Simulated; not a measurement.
Results of a calculation; reference values are marked as such.
Problem. These are the eigenvalues of the occupied orbitals of an atom or ion with whole-number occupations (eV). Code: a radial shooting solver on a logarithmic mesh with Libxc functionals. Model: scalar-relativistic Kohn-Sham, SCAN, spin-polarised, spherical densities, finite nucleus; meta-GGA in the generalised Kohn-Sham scheme; Fermi nuclear charge, rms radius of each element as measured or else 0.836 A^(1/3) + 0.57 fm.

1s up: -162891.8
1s down: -162872.0
2s up: -38809.70
2s down: -38795.81
2p up: -32545.86
2p down: -32525.16
3s up: -15487.64
3s down: -15412.10
3p up: -13696.93

Which element is it, and in what charge state? The configuration may be excited. Open shells, if any, are filled with parallel spins first.

Solution. Z = 103, lawrencium, charge +88: Lr88+ in [Ne] 3s2 3p3. The list shows which subshells hold electrons but not how many an open one holds; the 1s level, -5986.2 hartree, gives Z - s = 109.4 by -(Z - s)^2/2, which with screening and relativity narrows Z to a few neighbours, and the depths of the outer levels then fix element, charge and occupations together.

Run time: the run behind this needed 0.27 s (wall time) on one thread (processor not recorded).
